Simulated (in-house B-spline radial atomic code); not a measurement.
Ionisation energies along the 28-electron series, configuration [Ar] 3d10, as differences of self-consistent energies. Dirac energy differences include first-order Breit, QED and recoil terms. NIST's values go from ground level to ground level; the uncertainty of those that are theory runs from under 0.1 % in few-electron ions to several per cent in heavy many-electron ones. Computed with a radial B-spline atomic code at the basis-set limit: Dirac-Hartree-Fock, average of the configuration, finite nuclei.

```tsv
ion	configuration after	ionisation energy (eV)	IE/(q+1)² (eV)	Breit and QED recoil part (eV)	tabulated value (eV)	tabulated kind	computed minus tabulated (eV)
Au51+	[Ar] 3d9	4917.2	1.8185	-4.5174	4888	measured	29
Hg52+	[Ar] 3d9	?	?	?	?	tabulated theory	?
Tl53+	[Ar] 3d9	?	?	?	?	tabulated theory	?
Pb54+	[Ar] 3d9	5458.3	1.8044	-5.2873	5414	tabulated theory	44
Bi55+	[Ar] 3d9	5645.0	1.8001	-5.5621	5599	tabulated theory	46
Po56+	[Ar] 3d9	5834.8	1.7959	-5.8462	5785	tabulated theory	50
At57+	[Ar] 3d9	6027.8	1.7919	-6.1398	5976	tabulated theory	52
Rn58+	[Ar] 3d9	6224.0	1.788	-6.4431	6169	tabulated theory	55
Fr59+	[Ar] 3d9	?	?	?	?	tabulated theory	?
Ra60+	[Ar] 3d9	6626.0	1.7807	-7.0793	6565	tabulated theory	61
Ac61+	[Ar] 3d9	6831.7	1.7772	-7.4126	6767	tabulated theory	65
Th62+	[Ar] 3d9	7040.7	1.7739	-7.7563	6972	tabulated theory	69
```

**Question.** Fill in the row of Hg52+.

**Answer.** ionisation energy (eV): 5094.4; IE/(q+1)² (eV): 1.8136; Breit and QED recoil part (eV): -4.7651; tabulated value (eV): 5055; computed minus tabulated (eV): 39.

**Question.** Fill in the row of Tl53+.

**Answer.** ionisation energy (eV): 5274.8; IE/(q+1)² (eV): 1.8089; Breit and QED recoil part (eV): -5.0217; tabulated value (eV): 5234; computed minus tabulated (eV): 41.

**Question.** Fill in the row of Fr59+.

**Answer.** ionisation energy (eV): 6423.4; IE/(q+1)² (eV): 1.7843; Breit and QED recoil part (eV): -6.7562; tabulated value (eV): 6365; computed minus tabulated (eV): 58.

Where a p, d or f electron is removed, the computed value is a mean over both j, so part of the spin-orbit splitting enters the gap to the tabulated one, beside averaging over terms, missing correlation and the tabulated value's own uncertainty.

Run times: 24 timed runs behind this needed 0.35 to 0.9 s of wall time each (median 0.57 s), on one thread (processor not recorded).
